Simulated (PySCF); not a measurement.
C₈H₂₀P (charge +1).
Geometry (PBE0-D3(BJ)/def2-SVP, Å), atoms numbered from 1 in this order:
```
atom  x, y, z in Å
C1     3.563    0.705    0.039
C2     2.748    0.160   -1.124
C3     1.277    0.582   -1.121
P4     0.335    0.061    0.338
C5     0.637   -1.680    0.684
C6    -1.460    0.451    0.198
C7    -2.107    0.133    1.550
C8    -2.071   -0.403   -0.916
C9    -1.582    1.945   -0.119
H10    3.495    1.802    0.101
H11    4.625    0.448   -0.079
H12    3.245    0.294    1.012
H13    2.820   -0.940   -1.166
H14    3.174    0.515   -2.075
H15    0.743    0.170   -1.994
H16    1.180    1.679   -1.174
H17    0.812    0.790    1.449
H18    1.704   -1.833    0.894
H19    0.352   -2.284   -0.190
H20    0.052   -2.000    1.557
H21   -2.044   -0.934    1.809
H22   -3.177    0.387    1.495
H23   -1.672    0.724    2.370
H24   -1.610   -0.212   -1.897
H25   -3.138   -0.147   -1.007
H26   -2.014   -1.480   -0.700
H27   -1.091    2.576    0.638
H28   -1.178    2.199   -1.110
H29   -2.649    2.215   -0.125
```

Computed with PySCF at PBE0/pcSseg-1, non-relativistic, on one gas-phase PBE0-D3(BJ)/def2-SVP geometry that isn't relaxed in the solvent. The solvent is an IEF-PCM continuum (van der Waals radii × 1.2). Specific hydrogen bonds and non-electrostatic terms are outside this model.

```tsv
run	E − E(gas) (kJ/mol)	HOMO (eV)	HOMO–LUMO gap (eV)
gas	0.00	-13.13	9.53
P	-208.96	-9.29	9.81
Q	-184.89	-9.71	9.76
```

Question: The runs were made in acetonitrile and tetrahydrofuran. Which run belongs to which solvent?

Answer: P = acetonitrile, Q = tetrahydrofuran. The dielectric constants are 7.426 (tetrahydrofuran), 35.69 (acetonitrile), and the energy falls further as ε rises. In this model the ground state sees the solvent through ε alone.

Question: How constant is the ratio of the lowering to 1 − 1/ε?

Answer: 
```tsv
solvent	1 − 1/ε	E − E(gas) (kJ/mol)	ratio (kJ/mol)	polarisation term (kJ/mol)
tetrahydrofuran	0.865	-184.89	-213.7	-188.71
acetonitrile	0.972	-208.96	-215.0	-214.76
```

The ratio changes by +0.6 % in size from tetrahydrofuran to acetonitrile. The polarisation term is half the interaction of the solute with the induced surface charges.

The run took 71 s of wall time on an Arm Neoverse V2 with one thread, no GPU (shared host), and the process peaked at 1.4 GiB of memory. This is the whole shielding run at PBE0/pcSseg-1 in acetonitrile, SCF included.
